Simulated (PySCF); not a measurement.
Compound: C₁₁H₇F.
SMILES with atom numbers: `[CH:1]#[C:2][CH2:3][C:4]#[C:5][c:6]1[cH:7][cH:8][cH:9][c:10]([F:11])[cH:12]1`

Definitions: NICS(0) = −σiso at the ring centroid; NICS(1) = −σiso and NICS(1)zz = −σzz at ±1 Å along the ring normal z. Level: GIAO PBE0/pcSseg-1 (PySCF, non-relativistic, gas phase) on the GFN2-xTB geometry, one conformer.

Ring bond lengths (Å), with Mayer bond orders in brackets: C6–C7 1.395 (1.41), C7–C8 1.382 (1.45), C8–C9 1.385 (1.41), C9–C10 1.384 (1.43), C10–C12 1.379 (1.44), C12–C6 1.395 (1.38).

Q: What do the NICS probes read (ppm)?

A: 
| ring | type | NICS(0) | NICS(1), two faces | NICS(1)zz, two faces | rms pucker (Å) | centre to ring atoms, mean (Å) |
| --- | --- | --- | --- | --- | --- | --- |
| C6–C7–C8–C9–C10–C12 | 6-membered carbocycle; formal bonds all aromatic | -10.1 | -11.1 / -11.1 | -26.5 / -26.5 | 0.00 | 1.39 |

Q: What do they say, and how far can they be read as aromaticity?

A: 
- C6–C7–C8–C9–C10–C12: mean NICS(1)zz -26.5 ppm, shielded. The ring is flat and has no four-coordinate atom; by the NICS criterion it is aromatic.

Q: How equal are the bonds by HOMA? Use HOMA with the parameters of Krygowski (1993).

A: 
- C6–C7–C8–C9–C10–C12: HOMA 0.99 = 1 − EN − GEO, with mean bond length 1.387 Å, EN = α(Ropt − mean)² = 0.000 and GEO = α × variance = 0.010. The geometric and the magnetic index point the same way.

Q: List the ring angles and the Hirshfeld charges of the ring atoms.

A: 
- C6–C7–C8–C9–C10–C12: C6 119.7° (+0.010 e), C7 120.2° (-0.047 e), C8 120.6° (-0.039 e), C9 118.5° (-0.064 e), C10 122.3° (+0.090 e), C12 118.7° (-0.061 e); sum 720.0° against 720° for a flat convex ring.

Run time: the PBE0/pcSseg-1 NMR shielding run behind this (19 atoms in its input) needed 58 s on one thread of Arm Neoverse V1, with a peak memory of 1.1 GiB. The host was shared, so the time is rough.
